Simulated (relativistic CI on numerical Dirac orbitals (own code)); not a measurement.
Ts XXXIX: q coefficients and field-shift factors

These numbers are calculated, not measured: Dirac-Coulomb-Breit CI, separate exchange-only KLI orbitals for each configuration, derivatives by finite differences, unscaled Slater integrals, QED left out (own radial code, finite nucleus).

Configurations in the expansion (outside the closed core [Xe] 4f14): 5d10 5f, 5d10 6s, 5d9 5f2, 5d10 6p, 5d9 6s2, 5d9 5f 6s, 5d10 6d, 5d9 6s 6p. Levels of other configurations are missing.

With x = (α/α₀)² − 1 an excitation energy changes as ω = ω₀ + qx; K = 2q/ω₀ is the relative enhancement. Terms are leading LS components, so labels can repeat. The field-shift factor is F = δν/δ⟨r²⟩ for the transition from the lowest level.

Lowest level 5d10 5f 2F°_5/2.

```tsv
Level	ω₀ (cm⁻¹)	q (cm⁻¹)	K	F (GHz/fm²)
5d10 5f 2F°_7/2	101300	85150	1.68	84.5
5d10 6s 2S_1/2	320624	-2.487e+06	-15.5	22400
5d10 6p 2P°_1/2	798221	-2.394e+06	-6	6340
5d9 5f2 4F_5/2	1766495	-7574	-0.00858	465
5d9 5f2 4F_3/2	1768435	-2096	-0.00237	468
5d9 5f2 4G_7/2	1785797	-5737	-0.00643	468
5d9 5f2 2K_13/2	1801292	-10750	-0.0119	467
5d9 5f2 4H_9/2	1808139	-8967	-0.00992	469
5d9 5f2 4G_5/2	1809345	-5442	-0.00601	475
5d9 5f2 4I_11/2	1819119	-9815	-0.0108	470
5d9 5f2 4D_3/2	1827438	-2953	-0.00323	476
5d9 5f2 4G_7/2	1832214	-6620	-0.00723	475
5d9 5f2 4P_1/2	1841459	-2448	-0.00266	478
5d9 5f2 2H_9/2	1848618	-8634	-0.00934	476
5d10 6p 2P°_3/2	1855197	-413800	-0.446	808
5d9 5f2 4F_7/2	1860149	75730	0.0814	545
5d9 5f2 4F_9/2	1878832	79780	0.0849	551
5d9 5f2 4F_5/2	1883861	77370	0.0821	549
5d9 5f2 4K_15/2	1885617	74370	0.0789	549
5d9 5f2 2G_7/2	1891113	78120	0.0826	552
5d9 5f2 2D_5/2	1891519	6518	0.00689	513
5d9 5f2 4H_11/2	1893647	75610	0.0799	551
5d9 5f2 4H_13/2	1901555	75000	0.0789	552
```

At this charge transitions that keep the count of f electrons are usually good to a few per cent. Terms inside the open d or f shell come out 10 to 20 % too wide with unscaled integrals. Levels that differ in their count of f electrons can be misplaced by several ten thousand cm⁻¹, since the correlation energy of f electrons is missing or only estimated; rates across such gaps can be off by orders of magnitude.
